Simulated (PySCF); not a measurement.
Geometry (Å), atoms numbered from 1 in this order:
```xyz
18

C    -3.1592   -0.4176    0.3751
C    -1.9630   -0.0532   -0.4950
C    -0.7445    0.2654    0.3435
O    -0.7653    0.7107    1.4601
O     0.3750   -0.0003   -0.3400
C     1.6128    0.2752    0.2810
C     2.7281    0.7402   -0.5997
C     2.7485   -0.6475   -0.0269
H    -4.0533   -0.5210   -0.2337
H    -2.9800   -1.3551    0.8955
H    -3.3233    0.3574    1.1190
H    -2.1876    0.8433   -1.0795
H    -1.7110   -0.8527   -1.1921
H     1.4938    0.6857    1.2765
H     3.4112    1.4773   -0.2085
H     2.5144    0.8431   -1.6517
H     3.4453   -0.8775    0.7636
H     2.5494   -1.4671   -0.6989
```

[PySCF 2.14: NMR shieldings at PBE0/pcSseg-1/GIAO; structure optimised with GFN2-xTB; a single conformation; isolated molecule; non-relativistic Hamiltonian; one averaged value for each set of equivalent atoms]

Task: List the cross peaks expected in HSQC, COSY and HMBC spectra.

Result: 

HSQC (one-bond C–H):
```csv
δH,δC
5.29 (H14),49.1 (C6)
2.26 (H12/H13),31.7 (C2)
1.20 (H9/H10/H11),11.2 (C1)
0.81 (H16/H18),7.1 (C7/C8)
0.63 (H15/H17),7.1 (C7/C8)
```

COSY cross peaks (H two or three bonds apart, from the bond graph; peaks can be absent where the dihedral angle is near 90°):
```csv
δH,δH
5.29 (H14),0.81 (H16/H18)
5.29 (H14),0.63 (H15/H17)
2.26 (H12/H13),1.20 (H9/H10/H11)
0.81 (H16/H18),0.63 (H15/H17)
```

HMBC (two and three bonds, from the bond graph; two-bond peaks within aromatic rings are usually weak or absent):
```csv
δH,δC
5.29 (H14),"179.8 (C3), 7.1 (C7/C8)"
2.26 (H12/H13),"179.8 (C3), 11.2 (C1)"
1.20 (H9/H10/H11),"179.8 (C3), 31.7 (C2)"
0.81 (H16/H18),"49.1 (C6), 7.1 (C7/C8)"
0.63 (H15/H17),"49.1 (C6), 7.1 (C7/C8)"
```

Chemical shifts δ = σref − σ; TMS for 1H (σ = 31.72 ppm) and 13C (σ = 186.93 ppm), all at this level.

Shifts are as computed. Against solution values, carbons near 30 ppm lie about +3 ppm off and those near 130 ppm about +5 ppm (rms about the fit 2.1 ppm; single classes can miss by 10 ppm). Of 1328 compounds with measured shifts, 309 miss one by over three times the rms of a fit or turn the order of signals round; such compounds aren't used in these exercises. Signals without a measured value on file couldn't be tested in this way; 1H shifts scatter by 0.2 ppm about their fit, and single ones miss by 0.5 ppm.

The PBE0/pcSseg-1 NMR shielding run behind this (18 atoms in its input) took 26 s on one thread of Arm Neoverse V2, with a peak memory of 0.91 GiB. The host was shared with other jobs, which can slow a run.
